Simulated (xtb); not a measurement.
The aim was a calculation of C$_{4}$H$_{5}$, doublet, at a GFN2-xTB geometry with GFN2-xTB with ALPB(water) (xtb 6.7.1).

Input for xtb:
```
$ xtb mol.xyz --gfn 2 --chrg 0 --uhf 1 --alpb water --json

# file mol.xyz
10

C    -0.01669866   -0.14473260    2.05451619
C    -0.00572650   -0.05021694    0.70569704
C     0.00420741    0.03413279   -0.51310411
C     0.01585773    0.13725248   -1.95067878
H    -0.94506085   -0.19981979    2.59400011
H     0.90273351   -0.16585290    2.61141141
H    -0.00059800    1.18728795   -2.25276024
H     0.91722312   -0.32377874   -2.35724285
H    -0.86013765   -0.35645090   -2.37399048
```

The log (banner, timings and long lists left out):

```
########################################################################
[ERROR] Program stopped due to fatal error
-2- reading geometry input 'mol.xyz' failed
-1- Error: Atom number missmatch in xyz file
 --> mol.xyz:1:1-2
  |
1 | 10
  | ^^ found 9 atoms in input
  |
########################################################################
```

Task: Why isn't this the intended calculation, and what should change?

Result: The first line of the XYZ file counts one atom too many. The program stops before any SCF cycle: `-1- Error: Atom number missmatch in xyz file`. Mend: give the true count.
```diff
 # file mol.xyz
-10
+9
```
The mended run converges to -10.98157 Eh.
